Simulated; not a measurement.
Species: Ir49+. Configuration: [Ar] 3d9 4p1 (not the ground configuration).

Calculated with a radial shooting solver on a logarithmic mesh with Libxc functionals: Dirac Kohn-Sham, PBE, spin-unpolarised, spherical densities, finite nucleus; open shells are shared between the two j in proportion to 2j + 1; Fermi nuclear charge, rms radius 5.4032 fm.

Energy parts (eV):
| part | energy |
|---|---|
| total | -435833.46 |
| kinetic | 501836.01 |
| electron-nucleus | -1008038.55 |
| Hartree | 77086.85 |
| exchange-correlation | -6717.76 |

Orbitals (lengths in bohr, moments of r in powers of bohr; r(max) is where P^2 peaks):
| orbital | occ. | eigenvalue (eV) | <r^4> | <r^2> | r(max) |
|---|---|---|---|---|---|
| 1s1/2 | 2 | -78705.89 | 4.811e-07 | 0.0004196 | 0.01082 |
| 2s1/2 | 2 | -15948.80 | 0.00006992 | 0.006326 | 0.06243 |
| 2p1/2 | 2 | -15407.95 | 0.00004167 | 0.004488 | 0.04613 |
| 2p3/2 | 4 | -13771.01 | 0.00006274 | 0.005665 | 0.05326 |
| 3s1/2 | 2 | -5604.764 | 0.002312 | 0.03937 | 0.1736 |
| 3p1/2 | 2 | -5370.272 | 0.001993 | 0.03574 | 0.1619 |
| 3p3/2 | 4 | -4990.564 | 0.002635 | 0.04141 | 0.1758 |
| 3d3/2 | 3.6 | -4613.066 | 0.001685 | 0.03136 | 0.1365 |
| 3d5/2 | 5.4 | -4529.125 | 0.001832 | 0.03288 | 0.1403 |
| 4p1/2 | 0.333333 | -2681.257 | 0.03023 | 0.1467 | 0.3572 |
| 4p3/2 | 0.666667 | -2549.512 | 0.03696 | 0.1626 | 0.3783 |

The highest occupied level is 4p3/2 at -2549.5 eV. Summed over all electrons, <r^2> = 0.8088 bohr^2, which gives a Langevin (diamagnetic) susceptibility term of -0.641 x 10^-6 cm^3/mol. The density falls to 0.001 e/bohr^3 at r = 0.85 bohr.

Time and hardware: the run behind this took 0.07 s of wall time on one thread (processor not recorded).
